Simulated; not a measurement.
A set of 12 reactions (isomerisation), with CCSD(T)/CBS values in kJ/mol:

```tsv
reaction	ΔE
`C=[CH][AlH][NH2]` → `CC#[N+][AlH3-]`	92.7
`C[Si](O)(O)F` → `OC(O)(F)[SiH3]`	581.3
`CC1=NCO1` → `N=CC1CO1`	53.0
`c1cocn1` → `C=C1OC1=N`	206.6
`CC1=C(F)C1` → `FCC1=CC1`	-5.2
`[BH3-]C#[N+]C` → `[BH3-][N+]#CC`	-42.2
`CCC(O)=S` → `C/C(S)=C/O`	37.4
`[AlH2]/[N]=C\[SiH3]` → `C[N]1[AlH][SiH2]1`	-36.9
`[Se]=C1C[SiH2]C1` → `[SiH3]/C=C1\C[Se]1`	49.1
`C=CN=O` → `C=NC=O`	-194.3
`FB[O][GeH3]` → `B[O][GeH2][F]`	87.2
`CC1B[SiH2]1` → `B/C=C/[SiH3]`	-62.4
```

Calculated with an electronic-structure code (gas phase, PBE0-D4/def2-TZVP geometries, no zero-point term in ΔE). CBS: MP2 limit from def2 TZ/QZ plus the TZ coupled-cluster correction, frozen cores. This one scheme is used for every species. Double bonds are as drawn, so ΔE can hold a change between cis and trans. Functionals use def2-TZVPP. B3LYP here is the variant with VWN-RPA as its local correlation; programs differ in this. For Ge, Se outer-core shells are correlated without core-valence functions, which leaves a few kJ/mol of doubt a bond. Scalar relativity is left out up to krypton. Each species was taken in one conformer, which may not be the lowest.

Give the mean, mean absolute and largest difference (level minus CCSD(T)/CBS, kJ/mol) for: PBE-D4, PBE0-D4, ωB97M-V, r2SCAN, PBE0, B3LYP, MP2/def2-TZVPP, SCS-MP2/def2-TZVPP, CCSD/def2-TZVPP, CCSD(T)/def2-TZVPP, HF/def2-QZVPP, SCS-MP2/def2-QZVPP, HF/CBS(def2), MP2/CBS(def2). (Estimate.)

The calculation gave: 
| level | mean | mean absolute | largest |
| --- | --- | --- | --- |
| PBE-D4 | -2.7 | 13.7 | -52.3 |
| PBE0-D4 | -0.3 | 9.1 | -32.1 |
| ωB97M-V | -0.2 | 4.5 | -16.9 |
| r2SCAN | -0.5 | 7.5 | -16.9 |
| PBE0 | -0.5 | 9.1 | -32.6 |
| B3LYP | -3.9 | 8.9 | -21.4 |
| MP2/def2-TZVPP | -0.4 | 6.9 | 13.4 |
| SCS-MP2/def2-TZVPP | -4.3 | 6.4 | -22.1 |
| CCSD/def2-TZVPP | -2.7 | 3.9 | -11.4 |
| CCSD(T)/def2-TZVPP | -1.7 | 3.3 | -11.1 |
| HF/def2-QZVPP | -6.6 | 16.7 | -64.1 |
| SCS-MP2/def2-QZVPP | -3.2 | 5.9 | -15.2 |
| HF/CBS(def2) | -6.6 | 16.8 | -64.1 |
| MP2/CBS(def2) | 1.3 | 6.7 | 24.4 |

The largest T1 diagnostic in the set is 0.016, for `C=NC=O` (customary mark 0.02).

CCSD(T)/CBS is a level of theory with its own doubt, and the functionals carry their triple-zeta basis error, so these figures describe this set and don't rank the functionals.

Wall-clock times of runs on species here (7 to 11 atoms): PBE-D4/def2-TZVPP single point (24 runs), 1.1 to 7.5 s each on 2 to 4 threads; wB97M-V/def2-TZVPP single point (24 runs), 2.5 to 30 s each on 2 to 4 threads; MP2/def2-QZVPP single point (22 runs), 6.5 to 52 s each on 2 to 4 threads; PBE0-D4/def2-TZVP vibrational analysis (19 runs), 28 s to 3.8 min each on 2 to 4 threads, plus one NVIDIA H100 GPU for one of the runs. They ran on various AMD EPYC, Arm Neoverse and Intel Xeon processors (where recorded). Some hosts and some GPUs were shared, and the program was a development build.
